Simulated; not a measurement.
Reactions of CH$_{7}$AlBFSi (`CB(F)[SiH2][AlH2]`).

Computed with an electronic-structure code on PBE0-D4/def2-TZVP structures; ΔE is electronic, products minus reactants. CBS: MP2 limit from def2 TZ/QZ plus the TZ coupled-cluster correction, frozen cores. This one scheme is used for every species, atoms too. Functionals use def2-TZVPP. Open shells (•) are unrestricted, without spin–orbit coupling. Spin–orbit coupling would lower the free atoms: a little for Al, B, C, F, Si. Elements past krypton have def2 core potentials. For Se, Sn, Te outer-core shells are correlated without core-valence functions, so the limit isn't a true one: a few kJ/mol of doubt a bond, and 10 to 20 or more in all where bonds break to atoms. Scalar relativity is left out up to krypton. One conformer a species, not always the lowest. Close contacts that the SMILES don't draw, and that count in the energies: Al···Te 2.86 Å in `O=C[Te][SiH2][AlH2]`.

| reaction | PBE-D4 (kJ/mol) | CCSD(T)/CBS(def2) (kJ/mol) |
| --- | --- | --- |
| `CB(F)[SiH2][AlH2]` + `NBO` → `OB[NH][AlH2]` + `CB(F)[SiH3]` | -53 | -73 |
| `CB(F)[SiH2][AlH2]` + PH₃ → `[AlH2][SiH2]P` + `CBF` | -31 | -38 |
| `CB(F)[SiH2][AlH2]` + `[SnH4]` → `C[B](F)[SnH3]` + `[AlH2][SiH3]` | 6 | -6 |
| `CB(F)[SiH2][AlH2]` + H–F → `CB(F)[SiH2]F` + `[AlH3]` | -81 | -104 |
| `CB(F)[SiH2][AlH2]` + `O=C[TeH]` → `O=C[Te][SiH2][AlH2]` + `CBF` | -100 | -108 |
| `CB(F)[SiH2][AlH2]` + H₂Se → `CB(F)[SiH3]` + `[AlH2][SeH]` | -100 | -116 |
| `CB(F)[SiH2][AlH2]` + `CNC` → `C[N](C)[AlH2]` + `CB(F)[SiH3]` | -68 | -84 |
| `CB(F)[SiH2][AlH2]` → Al• + B• + C• + F• + 7 H• + Si• | 4051 | 4017 |
| `CB(F)[SiH2][AlH2]` + `BCl` → `CB(F)BCl` + `[AlH2][SiH3]` | 15 | 10 |
| `CB(F)[SiH2][AlH2]` + H₂ → `CB[SiH2][AlH2]` + H–F | 125 | 119 |

Largest T1 diagnostic: 0.018, for Al•.

Wall times of runs on species here (2 to 12 atoms): PBE-D4/def2-TZVPP single point (23 runs), 0.1 to 5.5 s each; PBE0-D4/def2-TZVP vibrational analysis (20 runs), 0.15 s to 5.2 min each. They ran on 2 to 4 threads of various AMD EPYC, Arm Neoverse and Intel Xeon processors (where recorded). Some hosts were shared with other jobs. The program was a development build.
